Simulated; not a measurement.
Reactions of FGaH4SSi (`F[SiH](S)[GaH2]`).

Gas-phase electronic energies from the program, PBE0-D4/def2-TZVP geometries. CCSD(T)/CBS adds triple-zeta CCSD(T) − MP2 to the extrapolated MP2 energy (def2 sets, frozen cores). This one scheme is used for every species, atoms too. For atomizations the MP2-based limit and the directly extrapolated one differ by several kJ/mol either way, and by 10 to 25 for some Ge, Se and Sn compounds, so smaller differences from it don't rank the levels. DFT in def2-TZVPP. Open shells (•) are unrestricted, without spin–orbit coupling. Spin–orbit coupling would lower the free atoms: a little for F, S, Si; clearly for Ga. def2 core potentials past Kr. Bonds to Ga, I are less sure, by a few kJ/mol each and by 10 to 20 or more in all where they break to atoms, as the def2 sets lack core-valence functions. Scalar relativity is left out up to krypton. Each species was taken in one conformer, which may not be the lowest. Close contacts that the SMILES don't draw, and that count in the energies: Ga···S 2.78 Å in `C[SiH](S)[GaH2]`; Ga···S 2.70 Å in `N[SiH](S)[GaH2]`.

```csv
reaction,PBE-D4 (kcal/mol),ωB97M-V (kcal/mol),CCSD(T)/CBS(def2) (kcal/mol)
`F[SiH](S)[GaH2]` + `C[SiH2]OCF` → `C[SiH](S)[GaH2]` + `FCO[SiH2]F`,-3.0,-2.2,-3.3
`F[SiH](S)[GaH2]` + `BCCI` → `BC[CH2][GaH2]` + `F[SiH](S)I`,-20.7,-23.9,-23.3
`F[SiH](S)[GaH2]` + `[SiH3]C([SiH3])S` → `F[SiH](S)S` + `[SiH3][CH]([SiH3])[GaH2]`,-26.2,-29.7,-30.9
`F[SiH](S)[GaH2]` + CH₃OH → `CO[SiH](F)S` + `[GaH3]`,-17.9,-24.9,-23.3
`F[SiH](S)[GaH2]` + NH₃ → `N[SiH](S)[GaH2]` + H–F,16.5,19.2,17.9
`F[SiH](S)[GaH2]` + H₂ → `S[SiH2][GaH2]` + H–F,26.3,28.1,26.8
`F[SiH](S)[GaH2]` → `[GaH3]` + `F[Si]S`,38.1,34.6,38.6
`F[SiH](S)[GaH2]` → F• + Ga• + 4 H• + S• + Si•,553.6,554.5,557.0
```

Largest T1 diagnostic: 0.015, for `F[Si]S`.

Wall times of runs on species here (2 to 13 atoms): PBE-D4/def2-TZVPP single point (19 runs), 0.1 to 4.7 s each on 2 to 4 threads; PBE0-D4/def2-TZVP vibrational analysis (17 runs), 0.15 s to 3.9 min each on 2 to 4 threads, plus one NVIDIA H100 GPU for one of the runs. They ran on various AMD EPYC, Arm Neoverse and Intel Xeon processors (where recorded). Some hosts and some GPUs were shared with other jobs. The program was a development build.
